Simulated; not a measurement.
The pair A = HF (SMILES F) (first 2 atoms), B = C3H6O (SMILES CC(C)=O); geometry from B3LYP-D3(BJ)/def2-TZVP.
(charge 0, multiplicity 1):
```csv
atom,x (Å),y (Å),z (Å)
F,0.5477,-0.2664,0.3699
H,-0.0277,-0.2993,1.1296
C,1.3221,0.0352,3.5542
C,-0.1622,-0.2076,3.5815
C,-0.8264,-0.2789,4.9288
O,-0.8164,-0.3404,2.5616
H,1.5133,1.0649,3.8705
H,1.8285,-0.6143,4.2708
H,1.7240,-0.1113,2.5548
H,-1.9077,-0.2961,4.8191
H,-0.4988,-1.1887,5.4398
H,-0.5201,0.5624,5.5539
```

Frozen-core correlation. MP2 and its Hartree–Fock in aug-cc-pVTZ are density fitted.

Programs: an electronic-structure code with Gaussian orbitals. Values without a source in brackets are computed.

The counterpoise-corrected interaction energy is E(AB) − E(A in the pair's basis) − E(B in the pair's basis). Total energies (hartree):

```json
[
 {"level": "HF/aug-cc-pVDZ", "AB": "-292.0350382", "A in the pair's basis": "-100.0310270", "B in the pair's basis": "-191.9884501"},
 {"level": "MP2/aug-cc-pVDZ", "AB": "-292.8883829", "A in the pair's basis": "-100.2561953", "B in the pair's basis": "-192.6164195"},
 {"level": "HF/aug-cc-pVTZ", "AB": "-292.1097015", "A in the pair's basis": "-100.0582777", "B in the pair's basis": "-192.0357305"},
 {"level": "MP2/aug-cc-pVTZ", "AB": "-293.1479759", "A in the pair's basis": "-100.3404998", "B in the pair's basis": "-192.7903953"},
 {"level": "CCSD(T)/aug-cc-pVDZ", "AB": "-292.9586297", "A in the pair's basis": "-100.2641629", "B in the pair's basis": "-192.6786024"}
]
```

Problem. Work out the counterpoise-corrected interaction energy at the basis-set limit: extrapolate the MP2 correlation part as X⁻³, take Hartree–Fock from the larger set, and add the CCSD(T) − MP2 difference of aug-cc-pVDZ.

Solution. 
1. Differences (1 hartree = 627.509 kcal/mol): HF/aug-cc-pVDZ -9.765; MP2/aug-cc-pVDZ -9.895; HF/aug-cc-pVTZ -9.848; MP2/aug-cc-pVTZ -10.718; CCSD(T)/aug-cc-pVDZ -9.955.
2. Correlation parts, MP2 less HF: -0.130 in aug-cc-pVDZ (X = 2), -0.871 in aug-cc-pVTZ (X = 3).
3. Limit (3³·(-0.871) − 2³·(-0.130))/(3³ − 2³) = -1.183; with HF/aug-cc-pVTZ it gives -11.030.
4. CCSD(T) less MP2 in aug-cc-pVDZ: -0.060.
Result: -11.09 kcal/mol, against -9.89 at MP2/aug-cc-pVDZ. It is an estimate of this method's limit, not of the exact value.
